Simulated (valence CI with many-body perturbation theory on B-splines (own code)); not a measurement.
## No⁸⁷⁺: electric-dipole lines

Level of theory: configuration interaction combined with many-body perturbation theory (CI+MBPT): five valence electrons over a frozen Dirac-Fock core [Ne], a basis of 11 s, 11 p, 10 d, 8 f, 5 g, 2 h functions for each j, with the one-electron correlation potential Σ1 (screened to all orders), the two-electron term Σ2, the three-electron term Σ3, Breit, model QED; selected single and double excitations, second order for the rest, scaled by the run's own slope (own B-spline code, finite nucleus).

The last digits are not significant, and no measured levels were compared; by estimate large intervals hold to a few tenths of a per cent, small ones and those within an open d or f shell to about a per cent. Among the levels kept, up to 3500 cm⁻¹ of a level comes from second order outside the variational space, and about a tenth of that is noise between levels of different J, which matters for small intervals.

Lines 201 to 250 of 596 in falling wavelength, among levels below 4784.1 eV, chosen from the strongest by gf and those to the six lowest levels. Wavelengths and rates use the calculated energies. Electric multipoles are in the length gauge, E1 and E2 with the static RPA response of the core. Weak lines are less certain than strong ones. Lines between different terms over intervals too small for the method are left out, as are lines whose strength nearly cancels. The highest levels of a list are the least certain.

Levels are named by their leading jj configuration (3d3/2^4 stands for four electrons in 3d with j = 3/2), which in mixed levels can hold well under half, so a name can repeat and another be missing. Letters in brackets count levels of one name in rising energy.

| λ vac (Å) | Upper | Lower | A (s⁻¹) | log gf | Branch % |
| --- | --- | --- | --- | --- | --- |
| 16.25 | (3s 3p1/2^2 3d3/2 3d5/2) J=5/2 [b] | (3s 3p1/2^2 3p3/2 3d3/2) J=5/2 [a] | 4.52e+11 | -0.97 | 24.3 |
| 16.15 | (3s^2 3p1/2 3p3/2 3d5/2) J=3/2 [b] | (3s^2 3p1/2 3p3/2^2) J=3/2 | 5.55e+08 | -4.06 | 0.0 |
| 16.08 | (3s^2 3p1/2 3p3/2 3d5/2) J=1/2 | (3s^2 3p1/2 3p3/2^2) J=3/2 | 2.29e+11 | -1.75 | 8.7 |
| 11.90 | (3s^2 3p1/2 3p3/2^2) J=5/2 | (3s^2 3p1/2^2 3d5/2) J=5/2 | 8.59e+08 | -3.96 | 2.8 |
| 8.735 | (3s^2 3p1/2 3p3/2^2) J=5/2 | (3s^2 3p1/2^2 3d3/2) J=3/2 | 1.79e+10 | -2.91 | 58.0 |
| 7.340 | (3s 3p1/2^2 3p3/2 3d3/2) J=7/2 | (3s^2 3p1/2^2 3d5/2) J=5/2 | 1.23e+11 | -2.10 | 55.2 |
| 7.246 | (3s 3p1/2^2 3p3/2 3d3/2) J=3/2 [b] | (3s^2 3p1/2^2 3d5/2) J=5/2 | 1.41e+10 | -3.35 | 0.2 |
| 7.234 | (3s^2 3p1/2 3d3/2^2) J=5/2 | (3s^2 3p1/2^2 3d5/2) J=5/2 | 1.62e+10 | -3.12 | 0.4 |
| 7.064 | (3s 3p1/2^2 3p3/2 3d3/2) J=5/2 [b] | (3s^2 3p1/2^2 3d5/2) J=5/2 | 8.72e+09 | -3.41 | 0.0 |
| 6.799 | (3s^2 3p1/2 3d3/2^2) J=3/2 | (3s^2 3p1/2^2 3d5/2) J=5/2 | 1.78e+10 | -3.31 | 0.0 |
| 6.240 | (3s 3p1/2 3p3/2^2 3d5/2) J=7/2 [a] | (3s^2 3p1/2 3p3/2 3d5/2) J=5/2 [b] | 3.53e+12 | -0.78 | 28.1 |
| 6.170 | (3s 3p1/2 3p3/2^2 3d5/2) J=7/2 [a] | (3s^2 3p1/2 3p3/2 3d5/2) J=5/2 [a] | 1.41e+12 | -1.19 | 11.2 |
| 6.165 | (3s 3p1/2 3p3/2^2 3d3/2) J=5/2 [b] | (3s^2 3p1/2 3p3/2 3d3/2) J=3/2 [c] | 4.52e+12 | -0.81 | 8.7 |
| 6.159 | (3s 3p1/2 3p3/2^2 3d5/2) J=9/2 [b] | (3s^2 3p1/2 3p3/2 3d5/2) J=7/2 [b] | 4.28e+12 | -0.61 | 41.7 |
| 6.134 | (3s 3p1/2 3p3/2^3) J=3/2 [a] | (3s^2 3p1/2 3p3/2^2) J=1/2 | 5.90e+11 | -1.88 | 3.2 |
| 6.113 | (3s 3p1/2 3p3/2^2 3d3/2) J=1/2 [a] | (3s^2 3p1/2 3p3/2 3d3/2) J=1/2 [a] | 6.25e+12 | -1.15 | 43.7 |
| 6.108 | (3s 3p1/2 3p3/2^2 3d5/2) J=9/2 [a] | (3s^2 3p1/2 3p3/2 3d5/2) J=7/2 [a] | 1.02e+13 | -0.25 | 95.2 |
| 6.107 | (3s 3p1/2 3p3/2^2 3d5/2) J=1/2 [b] | (3s^2 3p1/2 3p3/2 3d5/2) J=3/2 [b] | 7.55e+12 | -1.07 | 47.0 |
| 6.106 | (3s 3p1/2 3p3/2^2 3d3/2) J=5/2 [a] | (3s^2 3p1/2 3p3/2 3d3/2) J=3/2 [b] | 3.21e+12 | -0.97 | 26.9 |
| 6.100 | (3s 3p1/2 3p3/2^2 3d3/2) J=5/2 [c] | (3s^2 3p1/2 3p3/2 3d3/2) J=3/2 [c] | 2.64e+12 | -1.05 | 3.9 |
| 6.090 | (3s 3p1/2 3p3/2^2 3d5/2) J=7/2 [a] | (3s^2 3p1/2 3p3/2 3d5/2) J=7/2 [a] | 7.23e+12 | -0.49 | 57.6 |
| 6.089 | (3s 3p1/2 3p3/2^2 3d3/2) J=7/2 [b] | (3s^2 3p1/2 3p3/2 3d3/2) J=5/2 [b] | 2.16e+12 | -1.02 | 5.5 |
| 6.088 | (3s 3p1/2 3p3/2^2 3d3/2) J=1/2 [a] | (3s 3p1/2^2 3p3/2^2) J=1/2 | 6.39e+12 | -1.15 | 44.6 |
| 6.088 | (3s 3p1/2 3p3/2^2 3d3/2) J=3/2 [a] | (3s^2 3p1/2 3p3/2 3d3/2) J=3/2 [a] | 4.97e+12 | -0.96 | 53.4 |
| 6.078 | (3s 3p1/2 3p3/2^2 3d3/2) J=3/2 [e] | (3s^2 3p1/2 3p3/2 3d3/2) J=1/2 [b] | 6.49e+12 | -0.84 | 7.2 |
| 6.075 | (3p1/2^2 3p3/2^2 3d3/2) J=7/2 | (3s 3p1/2^2 3p3/2 3d3/2) J=5/2 [b] | 3.92e+12 | -0.76 | 10.6 |
| 6.073 | (3s 3p1/2 3p3/2^2 3d3/2) J=5/2 [a] | (3s^2 3p1/2 3p3/2 3d3/2) J=5/2 [a] | 3.00e+12 | -1.00 | 25.1 |
| 6.064 | (3s 3p1/2 3p3/2^2 3d5/2) J=7/2 [b] | (3s^2 3p1/2 3p3/2 3d5/2) J=7/2 [b] | 1.41e+12 | -1.21 | 9.2 |
| 6.061 | (3s 3p1/2 3p3/2^3) J=3/2 [a] | (3s^2 3p1/2 3p3/2^2) J=5/2 | 4.74e+11 | -1.98 | 2.6 |
| 6.053 | (3s 3p1/2 3p3/2^2 3d5/2) J=1/2 [a] | (3s^2 3p1/2 3p3/2 3d5/2) J=3/2 [a] | 1.03e+13 | -0.95 | 74.9 |
| 6.053 | (3s 3p1/2 3p3/2^2 3d5/2) J=11/2 | (3s^2 3p1/2 3p3/2 3d5/2) J=9/2 | 8.17e+12 | -0.27 | 99.0 |
| 6.051 | (3s 3p1/2^2 3p3/2 3d3/2) J=5/2 [a] | (3s^2 3p1/2^2 3d3/2) J=3/2 | 1.67e+11 | -2.26 | 62.2 |
| 6.046 | (3s 3p1/2 3p3/2^2 3d5/2) J=9/2 [b] | (3s^2 3p1/2 3p3/2 3d5/2) J=9/2 | 5.86e+12 | -0.49 | 57.2 |
| 6.046 | (3s 3p1/2 3p3/2^2 3d5/2) J=7/2 [b] | (3s^2 3p1/2 3p3/2 3d5/2) J=5/2 [b] | 4.21e+12 | -0.73 | 27.5 |
| 6.044 | (3s 3p1/2^2 3p3/2 3d3/2) J=3/2 [a] | (3s^2 3p1/2^2 3d3/2) J=3/2 | 1.15e+12 | -1.60 | 89.8 |
| 6.040 | (3s 3p1/2^2 3p3/2 3d5/2) J=5/2 | (3s^2 3p1/2^2 3d5/2) J=5/2 | 4.18e+12 | -0.86 | 76.3 |
| 6.039 | (3s 3p1/2 3p3/2^2 3d3/2) J=5/2 [a] | (3s^2 3p1/2 3p3/2 3d3/2) J=3/2 [a] | 5.32e+12 | -0.76 | 44.6 |
| 6.037 | (3s 3p1/2^2 3p3/2^2) J=5/2 | (3s^2 3p1/2^2 3p3/2) J=3/2 | 5.92e+12 | -0.71 | 98.8 |
| 6.034 | (3s 3p1/2 3p3/2^2 3d5/2) J=9/2 [c] | (3s^2 3p1/2 3p3/2 3d5/2) J=7/2 [b] | 8.89e+12 | -0.31 | 39.5 |
| 6.029 | (3s 3p1/2^2 3p3/2 3d3/2) J=1/2 [a] | (3s^2 3p1/2^2 3d3/2) J=3/2 | 1.77e+11 | -2.71 | 63.4 |
| 6.023 | (3s 3p1/2 3p3/2^2 3d3/2) J=5/2 [e] | (3s^2 3p1/2 3p3/2 3d3/2) J=3/2 [c] | 6.70e+12 | -0.66 | 8.1 |
| 6.022 | (3s 3p1/2 3p3/2^2 3d3/2) J=7/2 [a] | (3s^2 3p1/2 3p3/2 3d3/2) J=5/2 [a] | 1.40e+13 | -0.21 | 74.7 |
| 6.016 | (3s 3p1/2 3p3/2^2 3d3/2) J=7/2 [c] | (3s^2 3p1/2 3p3/2 3d3/2) J=5/2 [b] | 1.89e+13 | -0.09 | 24.4 |
| 6.015 | (3s 3p1/2 3p3/2^3) J=3/2 [a] | (3s^2 3p1/2 3p3/2^2) J=3/2 | 1.73e+13 | -0.43 | 93.7 |
| 6.015 | (3s 3p1/2 3p3/2^2 3d5/2) J=3/2 [b] | (3s^2 3p1/2 3p3/2 3d5/2) J=5/2 [b] | 4.83e+12 | -0.98 | 26.5 |
| 6.013 | (3s 3p1/2 3p3/2 3d3/2^2) J=3/2 [g] | (3s^2 3p1/2 3d3/2^2) J=3/2 | 8.88e+12 | -0.72 | 8.4 |
| 6.012 | (3s 3p1/2 3p3/2^2 3d3/2) J=9/2 | (3s^2 3p1/2 3p3/2 3d3/2) J=7/2 | 1.53e+13 | -0.08 | 98.5 |
| 6.010 | (3s 3p1/2^2 3p3/2 3d5/2) J=7/2 [a] | (3s^2 3p1/2^2 3d5/2) J=5/2 | 6.80e+11 | -1.53 | 25.9 |
| 6.009 | (3s 3p1/2 3p3/2^2 3d5/2) J=5/2 [d] | (3s^2 3p1/2 3p3/2 3d5/2) J=3/2 [b] | 3.05e+12 | -1.00 | 21.1 |
| 6.008 | (3s 3p1/2 3p3/2^2 3d5/2) J=7/2 [c] | (3s^2 3p1/2 3p3/2 3d5/2) J=5/2 [b] | 8.28e+12 | -0.45 | 35.8 |

Timing: a run of the calculation behind this needed 2.4 min of wall time on one thread of Arm Neoverse V1. The host was shared, so the time is rough.
